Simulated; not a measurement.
Reaction (ligand exchange at the Si–N bond): `C/C(Cl)=N\[SiH3]` + `C#CN` → `C#CN[SiH3]` + `CC(=N)Cl`

Gas-phase electronic energies from the program, PBE0-D4/def2-TZVP geometries. CCSD(T)/CBS adds triple-zeta CCSD(T) − MP2 to the extrapolated MP2 energy (def2 sets, frozen cores). This one scheme is used for every species. DFT in def2-TZVPP. B3LYP here is the variant with VWN-RPA as its local correlation; programs differ in this. One conformer a species, not always the lowest.

`C/C(Cl)=N\[SiH3]`:

```xyz
11

C    -1.425   -0.490   -0.498
C    -0.390    0.526   -0.846
Cl   -0.904    1.492   -2.252
N     0.705    0.775   -0.327
Si    1.569    0.109    1.011
H    -1.108   -1.083    0.359
H    -2.370    0.010   -0.273
H    -1.603   -1.144   -1.354
H     2.871   -0.379    0.497
H     0.870   -1.018    1.697
H     1.785    1.203    1.987
```

`C#CN`:

```xyz
6

C     0.177   -0.732    1.234
C     0.063   -0.070    0.237
N    -0.034    0.719   -0.846
H     0.277   -1.320    2.113
H     0.490    0.406   -1.650
H    -0.973    0.997   -1.088
```

`C#CN[SiH3]`:

Cartesian coordinates in Å:
```
C -0.985 0.299 -2.128
C -0.169 0.133 -1.260
N 0.693 -0.050 -0.254
Si 0.208 -0.151 1.415
H -1.696 0.445 -2.903
H 1.664 -0.131 -0.513
H 1.469 -0.346 2.171
H -0.472 1.096 1.843
H -0.712 -1.295 1.629
```

`CC(=N)Cl`:

Cartesian coordinates in Å:
```
C -0.746 -0.209 0.619
C 0.393 0.085 -0.289
N 0.320 0.798 -1.309
Cl 1.900 -0.698 0.233
H -1.636 0.298 0.252
H -0.514 0.127 1.632
H -0.920 -1.286 0.665
H 1.203 0.883 -1.805
```

(1) Is it downhill or uphill in electronic energy at CCSD(T)/CBS, and by how much? (Estimate.)

(2) What do these levels give: B3LYP-D4, BHLYP-D4, PBE, r2SCAN0, MP2/def2-SVP, SCS-MP2/def2-TZVPP? (An estimate is asked.)

(3) What do rigid-rotor, harmonic-oscillator terms from PBE0-D4/def2-TZVP frequencies (298.15 K, 1 bar) make of the CCSD(T)/CBS value? (Estimate.)

Largest T1 diagnostic among the species: 0.012.

Answers

(1) The program gave: Downhill: ΔE = -4.7 kcal/mol.

(2) The calculation gave: B3LYP-D4 -3.6, BHLYP-D4 -3.9, PBE -3.8, r2SCAN0 -4.1, MP2/def2-SVP -6.0, SCS-MP2/def2-TZVPP -5.1 kcal/mol.

(3) The calculation gave: ΔZPE = +0.3 kcal/mol, ΔH = -4.7 kcal/mol, ΔS = 5 J/(mol·K), ΔG = -5.1 kcal/mol.

Leaving LDA and LC-ωPBE aside and taking each functional with its dispersion term where it has one, the values, not all of them listed here, spread over 1.0 kcal/mol, from B2PLYP to PBE-D4. LDA lies +0.7 kcal/mol from PBE without D4. At CCSD(T), def2-SVP lies −1.7 kcal/mol from the extrapolated value and def2-TZVPP −0.3 kcal/mol.

Wall-clock times of runs on species here (6 to 11 atoms): PBE-D4/def2-TZVPP single point (4 runs), 0.6 to 2.7 s each; LC-wPBE/def2-TZVPP single point (3 runs), 2.1 to 2.8 s each; BHLYP-D4/def2-TZVPP single point (4 runs), 0.65 to 3.4 s each; B3LYP-D4/def2-TZVPP single point (4 runs), 0.75 to 5.5 s each; PBE0-D4/def2-TZVP relaxation (4 runs), 4.1 to 27 s each; PBE0-D4/def2-TZVP vibrational analysis (4 runs), 15 s to 2.6 min each. They ran on 2 to 4 threads of AMD EPYC 7B13 or Arm Neoverse V2 (where recorded). Some hosts were shared, and the program was a development build.
